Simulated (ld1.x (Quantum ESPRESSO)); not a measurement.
einsteinium (Es) PAW: all-electron and pseudo phase curves

* Element: Es
* Generator: ld1.x (Quantum ESPRESSO) 7.5
* Type: PAW
* Functional: LDA (PZ)
* Relativity: fully relativistic
* Frozen core: [Xe] 4f14 5d10
* Valence charge: 21
* Reference configuration: 5f10 6s2 6p6 6d0 7s0 7p0 (charge +3)
* Partial waves: 6s (bound): rcut 1.80, rcutus 2.08 bohr; 7s (bound, empty): rcut 1.80, rcutus 2.08 bohr; 6p (bound): rcut 2.25, rcutus 2.70 bohr; 7p (bound, empty): rcut 2.25, rcutus 2.70 bohr; 6d (bound, empty): rcut 2.25, rcutus 2.60 bohr; 6d channel at -0.5 Ry: rcut 2.25, rcutus 2.60 bohr; 5f (bound): rcut 0.85, rcutus 0.95 bohr; 5f channel at -2.2 Ry: rcut 0.85, rcutus 0.95 bohr
* Local potential: all-electron potential smoothed inside 1.95 bohr (lloc = -1)
* Core correction: Bessel-smoothed model core, default radius (core density twice the valence density)
* Augmentation charge: BESSEL, radius 0.80 bohr

Open shells are filled in proportion to 2j + 1 (rel_dist='average').

The phase is arctan(r·u′/u) with u = r·R(r), unwrapped; energies in Ry, scanned from -8 to 5 Ry. A pole is an energy at which the radial function vanishes at the test radius. The pseudo phase is shifted by a multiple of π to meet the all-electron one at the reference energy, and phase errors are pseudo minus all-electron; the curves can meet again beyond the range given. Levels narrower than the energy grid can be missing from the lists of poles.

**Question.** For each channel, where are the poles, and over which energies does the pseudopotential scatter like the atom?

**Answer.**

| channel | radius (bohr) | reference energy (Ry) | poles, all-electron | poles, pseudo | unbroken range about the reference energy with phases within 0.05 rad | phase error 1 Ry above the reference energy (rad) |
| --- | --- | --- | --- | --- | --- | --- |
| s | 2.96 | -1.79 | -6.37, 0.17 | -6.37, 0.17 | below 3.0 | +0.000 |
| p1/2 | 2.96 | -1.39 | -4.64, 1.26 | -4.64, 0.88 | below 1.2 | -0.015 |
| p3/2 | 2.96 | -1.20 | -3.44, 2.42 | -3.44, 2.27 | the whole range | -0.014 |
| d3/2 | 2.96 | -1.79 | -1.15, 4.73 | -1.15, 4.96 | the whole range | +0.000 |
| d5/2 | 2.96 | -1.71 | -0.97 | -0.97, 4.59 | below 1.3 | -0.000 |
| f5/2 | 2.96 | -2.56 | -2.53, 1.98 | -2.53, 1.97 | below 4.6 | -0.000 |
| f7/2 | 2.96 | -2.42 | -2.38, 2.06 | -2.38, 2.06 | below 4.7 | -0.000 |

The ghost test of this file was not conclusive.

Phases in the d3/2 channel:

| E (Ry) | all-electron | pseudo |
| --- | --- | --- |
| -8.00 | 1.435 | 1.435 |
| -7.76 | 1.432 | 1.432 |
| -7.52 | 1.429 | 1.429 |
| -7.28 | 1.426 | 1.426 |
| -7.04 | 1.423 | 1.423 |
| -6.80 | 1.419 | 1.419 |
| -6.56 | 1.415 | 1.415 |
| -6.32 | 1.411 | 1.411 |
| -6.08 | 1.406 | 1.406 |
| -5.84 | 1.401 | 1.401 |
| -5.60 | 1.396 | 1.396 |
| -5.36 | 1.389 | 1.389 |
| -5.12 | 1.382 | 1.382 |
| -4.88 | 1.375 | 1.375 |
| -4.64 | 1.365 | 1.365 |
| -4.40 | 1.355 | 1.355 |
| -4.16 | 1.343 | 1.343 |
| -3.92 | 1.328 | 1.328 |
| -3.68 | 1.309 | 1.310 |
| -3.44 | 1.286 | 1.286 |
| -3.20 | 1.254 | 1.254 |
| -2.96 | 1.208 | 1.208 |
| -2.72 | 1.136 | 1.136 |
| -2.48 | 1.001 | 1.001 |
| -2.24 | 0.670 | 0.670 |
| -2.00 | -0.286 | -0.286 |
| -1.76 | -1.119 | -1.119 |
| -1.52 | -1.401 | -1.401 |
| -1.28 | -1.526 | -1.526 |
| -1.04 | -1.601 | -1.601 |
| -0.80 | -1.655 | -1.655 |
| -0.56 | -1.700 | -1.700 |
| -0.32 | -1.743 | -1.743 |
| -0.08 | -1.789 | -1.789 |
| 0.16 | -1.842 | -1.842 |
| 0.40 | -1.912 | -1.911 |
| 0.64 | -2.010 | -2.010 |
| 0.88 | -2.169 | -2.166 |
| 1.12 | -2.457 | -2.449 |
| 1.36 | -2.992 | -2.973 |
| 1.60 | -3.644 | -3.621 |
| 1.84 | -4.058 | -4.041 |
| 2.08 | -4.274 | -4.261 |
| 2.32 | -4.397 | -4.387 |
| 2.56 | -4.476 | -4.467 |
| 2.80 | -4.530 | -4.522 |
| 3.04 | -4.571 | -4.563 |
| 3.28 | -4.602 | -4.594 |
| 3.52 | -4.628 | -4.620 |
| 3.76 | -4.649 | -4.641 |
| 4.00 | -4.667 | -4.659 |
| 4.24 | -4.683 | -4.674 |
| 4.48 | -4.698 | -4.688 |
| 4.72 | -4.712 | -4.701 |
| 4.96 | -4.725 | -4.713 |

Run time: the calculation behind this took 4 s on one thread (processor not recorded).
